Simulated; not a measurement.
Input (MP2/def2-TZVP):

Input:
```yaml
crystal:
  periodic: [false, false, false]
  atoms:
    - {symbol: Ga, position_ang: [0.00000000, 0.00000000, 0.00000000]}
    - {symbol: Cl, position_ang: [-0.00000000, -0.00000000, -2.03809334]}
    - {symbol: Cl, position_ang: [0.00000000, 0.00000000, 2.03809334]}
basis:
  gaussian:
    orbitals: def2-TZVP
total_charge: 1
magnetization: {spin_polarized: false}
correlation: {method: mp2, electrons: outside_noble_gas}
relax: {f_tol: 0.003, max_steps: 100}
```

Output:

```
Functional definition: HF
these checks for a lower state are left out or cut short: cluster_reference
integrals: 0.09 GiB planned
821 factors; integrals over basis functions are off by at most 3.4e-4 eV
mean field: 0.38 GiB planned
mean field evaluation 1: about -77335.0230 eV, gradient 2.8e1 eV
mean field evaluation 2: about -77335.1485 eV, gradient 2.8e1 eV
mean field evaluation 4: about -77337.1976 eV, gradient 2.9e0 eV
mean field evaluation 8: about -77337.2202 eV, gradient 5.9e-2 eV
mean field -77337.22019476 eV, -2842.0904211069 hartree, gradient 1.8e-6 eV, S^2 0.000000; 0 other end points of the search recorded, 0 dependent functions left out
24 core orbitals not correlated
reference -77337.22019476 eV, -2842.0904211069 hartree; 8, 8 occupied and 90, 90 virtual orbitals, 821 factors
densities: 0.28 GiB planned
second order -11.23177116 eV of doubles, -0.00000000 eV of singles
the calculation of the forces begins
mean field evaluation 16: about -77337.0350 eV, gradient 1.3e0 eV
relax step   1: F+E_penalty+E_count = -77348.45196592 eV  Δ(F+E_penalty+E_count) = +0.000e0 eV  max|allowed force component| = 1.326e-1 eV/Å  Δτ_max = 0.0000 Å  (56 SCF iters, accepted)
these checks for a lower state are left out or cut short: starts, cluster_reference, orbital_swaps, neighbouring_geometries, increment
integrals: 0.09 GiB planned
821 factors; integrals over basis functions are off by at most 3.3e-4 eV
mean field: 0.38 GiB planned
mean field -77337.21585024 eV, -2842.0902614485 hartree, gradient 9.6e-6 eV, S^2 0.000000; 0 other end points of the search recorded, 0 dependent functions left out
24 core orbitals not correlated
reference -77337.21585024 eV, -2842.0902614485 hartree; 8, 8 occupied and 90, 90 virtual orbitals, 821 factors
densities: 0.28 GiB planned
second order -11.23674177 eV of doubles, -0.00000000 eV of singles
the calculation of the forces begins
relax step   2: F+E_penalty+E_count = -77348.45259201 eV  Δ(F+E_penalty+E_count) = -6.261e-4 eV  max|allowed force component| = 4.849e-2 eV/Å  Δτ_max = 0.0075 Å  (56 SCF iters, accepted)
these checks for a lower state are left out or cut short: starts, cluster_reference, orbital_swaps, neighbouring_geometries, increment
integrals: 0.09 GiB planned
821 factors; integrals over basis functions are off by at most 3.3e-4 eV
mean field: 0.38 GiB planned
mean field evaluation 32: about -77337.2122 eV, gradient 1.3e0 eV
mean field -77337.21725969 eV, -2842.0903132450 hartree, gradient 9.6e-6 eV, S^2 0.000000; 0 other end points of the search recorded, 0 dependent functions left out
24 core orbitals not correlated
reference -77337.21725969 eV, -2842.0903132450 hartree; 8, 8 occupied and 90, 90 virtual orbitals, 821 factors
densities: 0.28 GiB planned
second order -11.23543136 eV of doubles, -0.00000000 eV of singles
the calculation of the forces begins
relax step   3: F+E_penalty+E_count = -77348.45269106 eV  Δ(F+E_penalty+E_count) = -9.905e-5 eV  max|allowed force component| = 1.265e-3 eV/Å  Δτ_max = 0.0020 Å  (57 SCF iters, accepted)
these checks for a lower state are left out or cut short: cluster_reference
integrals: 0.09 GiB planned
821 factors; integrals over basis functions are off by at most 3.3e-4 eV
mean field: 0.38 GiB planned
mean field evaluation 64: about -77337.2173 eV, gradient 1.9e-6 eV
mean field -77337.21725969 eV, -2842.0903132450 hartree, gradient 9.6e-6 eV, S^2 0.000000; 1 other end points of the search recorded, 0 dependent functions left out
24 core orbitals not correlated
reference -77337.21725969 eV, -2842.0903132450 hartree; 8, 8 occupied and 90, 90 virtual orbitals, 821 factors
densities: 0.28 GiB planned
second order -11.23543136 eV of doubles, -0.00000000 eV of singles
the calculation of the forces begins
Total energy: -77348.45269106 eV, -2842.5032077320 hartree
Atom 0 at    -0.000000    -0.000000     0.000000 Å, force     0.000000     0.000000    -0.000000 eV/Å
Atom 1 at     0.000000     0.000000    -2.043637 Å, force    -0.000000     0.000000     0.001265 eV/Å
Atom 2 at     0.000000     0.000000     2.043637 Å, force    -0.000000    -0.000000    -0.001265 eV/Å
Dipole moment:     0.000000    -0.000000     0.000000 e Å
Checks for a lower state left out: cluster_reference
```
